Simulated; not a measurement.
The numbers below are computed, except where a source is named.
Exchange energies: the exact (Fock) value of the Kohn-Sham orbitals and density-functional approximations, as 100 (|E| - |E exact|)/|E exact|, negative where the magnitude is too small. Species: In+ [Kr] 4d10 5s2; Po4+ [Hg]; Lu2+ [Xe] 4f14 6s1; Mn2+ [Ar] 3d5. Level of theory: non-relativistic Kohn-Sham, exchange-only PBE, spin-polarised, spherical densities, point nucleus (a radial shooting solver on a logarithmic mesh with Libxc functionals). Every spin shell is full or empty, so the densities are truly spherical. Functionals are evaluated on that one density, not self-consistently.

| functional | In+ | Po4+ | Lu2+ | Mn2+ |
|---|---|---|---|---|
| exact (hartree) | -153.496 | -372.001 | -282.073 | -50.5870 |
| LDA | -4.87 | -3.75 | -3.81 | -6.53 |
| revPBE | -0.26 | -0.28 | -0.03 | -0.09 |
| WC | -0.84 | -0.63 | -0.43 | -1.14 |
| SOGGA | -2.27 | -1.79 | -1.68 | -2.89 |
| G96 | +0.37 | +0.45 | +0.68 | +0.33 |
| EV93 | -0.25 | -0.53 | -0.24 | +0.60 |
| APBE | +0.34 | +0.22 | +0.50 | +0.60 |
| TPSS | -0.26 | -0.46 | -0.18 | +0.17 |
| SCAN | +0.19 | +0.03 | +0.25 | +0.33 |
| MS2 | -0.56 | -0.69 | -0.45 | -0.11 |
| Tao-Mo | -0.78 | -0.85 | -0.62 | -0.34 |
| TASK | -2.24 | -1.79 | -1.79 | -2.69 |
| MVS | +0.08 | +0.06 | +0.21 | 0.00 |

Time and hardware: 4 timed runs behind this took 0.16 to 0.32 s of wall time each, on one thread (processor not recorded).
